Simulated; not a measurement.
Values are calculated unless marked as measured or tabulated.
Excited configurations of Po+: one electron is placed in a higher orbital outside [Hg] 6p2. The ground configuration is [Hg] 6p3. Code: a radial shooting solver on a logarithmic mesh with Libxc functionals. Model: scalar-relativistic Kohn-Sham, PBEsol, spin-polarised, spherical densities, point nucleus; open shells are filled with parallel spins first (spin-orbit coupling, left out, can overturn this in heavy ions). Excitation = E - E(ground); binding = E(ion) - E, where the ion is the core of charge +2; n* = 2/sqrt(2 binding) in atomic units, and the quantum defect is n - n*.

outer orbital,excitation (eV),binding (eV),n*,quantum defect,eigenvalue (eV),<r> (bohr)
5f,13.908,3.898,3.736,1.264,-2.586,7.187
6d,10.362,7.444,2.704,3.296,-5.123,4.338
6f,15.010,2.796,4.412,1.588,-2.037,12.10
7s,8.919,8.887,2.475,4.525,-6.991,4.860
7p,11.381,6.425,2.910,4.090,-5.037,6.275
7d,13.762,4.044,3.668,3.332,-3.126,9.288
7f,15.825,1.981,5.242,1.758,-1.540,18.74

The Delta-SCF ionisation energy is 17.806 eV (NIST Atomic Spectra Database: 19 eV, semi-empirical). Self-interaction in the functional shifts the binding energies and quantum defects, so they are the method's values and not measured ones. Open shells are spherical and high-spin; term and fine-structure splittings are not resolved. Spin-orbit splitting is averaged out at the scalar-relativistic level.

Run times: 9 timed runs behind this took 0.32 to 0.55 s of wall time each (median 0.34 s), on one thread (processor not recorded).
